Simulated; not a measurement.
Reactions of `[Br][InH2]`.

Isolated molecules relaxed with PBE0-D4/def2-TZVP; ΔE leaves out vibrations. CCSD(T)/CBS adds triple-zeta CCSD(T) − MP2 to the extrapolated MP2 energy (def2 sets, frozen cores). This one scheme is used for every species, atoms too. DFT in def2-TZVPP. Open shells (•) are unrestricted, without spin–orbit coupling. Spin–orbit coupling would lower the free atoms: clearly for Br; strongly for In. def2 core potentials past Kr. Bonds to Br, In are less sure, by a few kJ/mol each and by 10 to 20 or more in all where they break to atoms, as the def2 sets lack core-valence functions. Scalar relativity is left out up to krypton. One conformer a species, not always the lowest.

| reaction | CCSD(T)/def2-SVP (kJ/mol) | ωB97X-V (kJ/mol) | LDA (SPW92) (kJ/mol) |
| --- | --- | --- | --- |
| `[Br][InH2]` + tert-butylamine → `CC(C)(C)[NH][InH2]` + HBr | 121 | 131 | 114 |
| `[Br][InH2]` → H• + `[Br][InH]`• | 289 | 310 | 321 |
| `[Br][InH2]` → Br• + 2 H• + In• | 744 | 811 | 901 |
| `[Br][InH2]` + `N=C(O)O` → `N=C(O)[O][InH2]` + HBr | 89 | 91 | 90 |
| `[Br][InH2]` + H₂O → `[OH][InH2]` + HBr | 106 | 108 | 101 |
| `[Br][InH2]` + dimethylamine → `C[N](C)[InH2]` + HBr | 120 | 133 | 112 |
| `[Br][InH2]` → Br• + `[InH2]`• | 354 | 386 | 431 |
| `[Br][InH2]` + `F[C](F)F`• → `[Br][InH]`• + trifluoromethane | -168 | -157 | -173 |
| `[Br][InH2]` + `NB(N)O` → `[OH][InH][Br]` + `NBN` | 83 | 70 | 79 |
| `[Br][InH2]` + `[SiH3]`• → `[Br][InH]`• + SiH₄ | -97 | -96 | -99 |

(1) Give the CCSD(T)/CBS values in the same order. (Best estimate.)

Largest T1 diagnostic: 0.018, for `[InH2]`•.

## Answers

(1) The calculation gave: 121, 309, 813, 86, 110, 123, 398, -170, 62, -98 kJ/mol.

Wall-clock times of runs on species here (2 to 18 atoms): CCSD(T)/def2-SVP single point (19 runs), 0.15 to 12 s each on 2 to 4 threads, plus one NVIDIA H100 GPU for one of the runs; PBE0-D4/def2-TZVP vibrational analysis (18 runs), 0.8 s to 5.1 min each on 2 to 4 threads, plus one NVIDIA H100 GPU for one of the runs. They ran on various AMD EPYC, Arm Neoverse and Intel Xeon processors (where recorded). Some hosts and some GPUs were shared with other jobs. The program was a development build.
